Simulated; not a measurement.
Values are calculated unless marked as measured or tabulated.
Correlation energies from several functionals, in hartree. Species: Am2+ [Rn] 5f7; Ca+ [Ar] 4s1. Code: a radial shooting solver on a logarithmic mesh with Libxc functionals. Model: non-relativistic Kohn-Sham, exchange-only LDA, spin-polarised, spherical densities, point nucleus. Every spin shell is full or empty, so the densities are truly spherical. Functionals are evaluated on that one density, not self-consistently.

| functional | Am2+ | Ca+ |
|---|---|---|
| PW92 | -9.9545 | -1.5345 |
| VWN5 | -9.9940 | -1.5417 |
| PZ | -9.9583 | -1.5316 |
| PBE | -5.9371 | -0.74748 |
| LYP | -5.1160 | -0.80383 |
| P86 | -6.6527 | -0.85434 |
| PW91 | -6.3597 | -0.81975 |
| AM05 | -9.4166 | -1.3959 |
| OP (B88) | -5.0364 | -0.77375 |
| TPSS | -5.9340 | -0.75012 |
| revTPSS | -5.9779 | -0.76697 |
| SCAN | -5.9931 | -0.74271 |
| Tao-Mo | -5.8227 | -0.69224 |

Time and hardware: of two timed runs behind this, the shorter took 0.1 s of wall time and the longer 0.22 s, on one thread (processor not recorded).
